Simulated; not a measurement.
Relaxations of different proposals for one formula. ZrOF2. Multiplicity 1 throughout.

The numbers are results of PBE-D3(BJ)/def2-TZVP with def2 ECPs, restricted as run, not measurements.

```tsv
	start	first stationary point	final structure	point group	ΔE (kcal/mol)
A	T-shaped, trans F/O	minimum	same bonds, pyramidal, angles summing to 338°	Cs	0.0
B	trigonal planar	first-order saddle (C2v; trigonal planar; against the end: sorted bond angles differing by up to 13°)	same bonds, pyramidal, angles summing to 338°	Cs	0.0
C	pyramidal, angles summing to 284°	minimum	same bonds, pyramidal, angles summing to 338°	Cs	0.0
D	T-shaped, trans F/F	first-order saddle (C2v; trigonal planar; against the end: sorted bond angles differing by up to 13°)	same bonds, pyramidal, angles summing to 338°	Cs	0.0
```

A symmetric start tends to keep its symmetry and may stop on a saddle point; such points were followed down their imaginary modes. ΔE is the electronic energy of the final structure above the lowest one found. Bonds are judged by distance (1.2 times the sum of covalent radii, 1.32 for bridging hydrogen, 1.5 where pieces are held stiffly; atoms across a flat four-ring of two O, N, S or halogen bridges, and doubly bridged s-block atoms, are not joined). These are local relaxations, not a global search.
A: The run left the plane of its flat start without a push: numerical noise or an electronic solution of lower symmetry broke it.
